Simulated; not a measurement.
`O/C=C\F` + HBr → `F/C=C/Br` + H₂O at 600 K and 1 bar (substitution at a C–O bond).

Calculated with an electronic-structure code (gas phase, PBE0-D4/def2-TZVP geometries, no zero-point term in ΔE). CCSD(T)/CBS is the MP2 limit (def2-TZVPP, def2-QZVPP) plus CCSD(T) − MP2 in def2-TZVPP, frozen cores. This one scheme is used for every species. Double bonds are as drawn, so ΔE can hold a change between cis and trans. For Br outer-core shells are correlated without core-valence functions, which leaves a few kJ/mol of doubt a bond. Scalar relativity is left out up to krypton. Each species was taken in one conformer, which may not be the lowest.

| species | CCSD(T)/CBS energy (Eh) | H − E (kJ/mol) | S (J/(mol·K)) |
| --- | --- | --- | --- |
| `O/C=C\F` | -252.83247 | 169.3 | 333.8 |
| HBr | -2573.91920 | 33.5 | 219.1 |
| `F/C=C/Br` | -2750.37557 | 129.4 | 349.9 |
| H₂O | -76.37941 | 76.8 | 212.8 |

H − E and S are ideal-gas, rigid-rotor, harmonic terms from PBE0-D4/def2-TZVP, for one conformer and one mirror image of each species. 1 Eh = 2625.50 kJ/mol, R = 8.31446 J/(mol·K).

Task: By hand: ΔE, ΔH, ΔS and ΔG.

Result: ΔE = (-2750.37557) + (-76.37941) − (-252.83247) − (-2573.91920) = -0.00331 Eh = -8.7 kJ/mol. Δ(H − E) = 129.4 + 76.8 − 169.3 − 33.5 = 3.4, so ΔH = -5.3 kJ/mol. ΔS = 349.9 + 212.8 − 333.8 − 219.1 = 9.8 J/(mol·K). ΔG = -5.3 − 600 × (9.8)/1000 = -11.2 kJ/mol.

Task: By hand: the equilibrium constant, and the temperature at which ΔG would vanish if ΔH and ΔS stayed fixed.

Result: log₁₀ K = −ΔG/(RT ln 10) = 1.0. ΔH and −TΔS have one sign here, so there is no such temperature. One of them is within its doubt of zero, so this could turn.

TΔS isn't small against ΔH here. A doubt of 5 kJ/mol in ΔE shifts log₁₀ K by 0.4 here. Other conformers and mirror images would add mixing entropy, several J/(mol·K) or more a flexible species. These are equilibria of isolated gas molecules and say nothing of rates. Largest T1 diagnostic: 0.013 (customary marks: 0.02 for closed shells, 0.045 for open ones).

Wall-clock times of runs on species here (2 to 7 atoms): PBE0-D4/def2-TZVPP single point (4 runs), 0.2 to 3.6 s each; CCSD(T)/def2-QZVPP single point (2 runs), 1.4 to 6.5 s each; PBE0-D4/def2-TZVP relaxation (4 runs), 0.8 to 26 s each; MP2/def2-QZVPP single point (2 runs), 12 to 23 s each; CCSD(T)/def2-TZVPP single point (4 runs), 0.3 to 81 s each; PBE0-D4/def2-TZVP vibrational analysis (4 runs), 0.8 to 92 s each. They ran on 2 threads of AMD EPYC 7R13 or Arm Neoverse V1 (where recorded). Some hosts were shared, so the times are rough. The program was a development build.
